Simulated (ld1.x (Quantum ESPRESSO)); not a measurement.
**Pseudopotential generation for magnesium (Mg): PAW, LDA (PZ), scalar-relativistic.**

| Quantity | Value |
| --- | --- |
| Element | magnesium (Mg) |
| Generator | ld1.x (Quantum ESPRESSO) 7.5 |
| Type | PAW |
| Functional | LDA (PZ) |
| Relativity | scalar-relativistic |
| Frozen core | [He] 2s2 |
| Valence charge | 8 |
| Reference configuration | 2p6 3s2 3p0 |
| Partial waves | 3s (bound): rcut 2.85, rcutus 3.15 bohr; 3s channel at -0.05 Ry: rcut 2.85, rcutus 3.15 bohr; 2p (bound): rcut 1.20, rcutus 1.50 bohr; 3p (bound, empty): rcut 1.20, rcutus 1.50 bohr; 3d channel at 0.1 Ry: rcut 2.55, rcutus 2.80 bohr; 3d channel at 1.1 Ry: rcut 2.55, rcutus 2.80 bohr |
| Local potential | all-electron potential smoothed inside 1.15 bohr (lloc = -1) |
| Core correction | Bessel-smoothed model core, default radius (core density twice the valence density) |
| Augmentation charge | BESSEL, radius 1.05 bohr |

Results:

```json
{"Cutoffs needed": "35 Ry and 60 Ry (the cutoffs (Ry, on a coarse ladder) from which the occupation-weighted sum of valence levels, in a spherical-Bessel basis at the reference potential, stays within 10 and 1 mRy of its value at 400 Ry) The cutoffs count occupied waves only; the empty 3p level needs 50 Ry at the loose tolerance.", "Ghost test": "no extra level below or beside the all-electron valence levels (s, p, d, f tested) (spherical-Bessel basis up to 400 Ry, 20 bohr box)", "Configuration tests": "test run stopped at test 3 of 9 (negative rho), 1 before it not solved; not counted: 2p6 3s0 3p0 (solver errors, printed error -633 eV)", "Lowest eigenvalue of the overlap operator": "0.09 (s channel)"}
```

Generation and tests took about 1.4 s on one core of a shared server CPU.
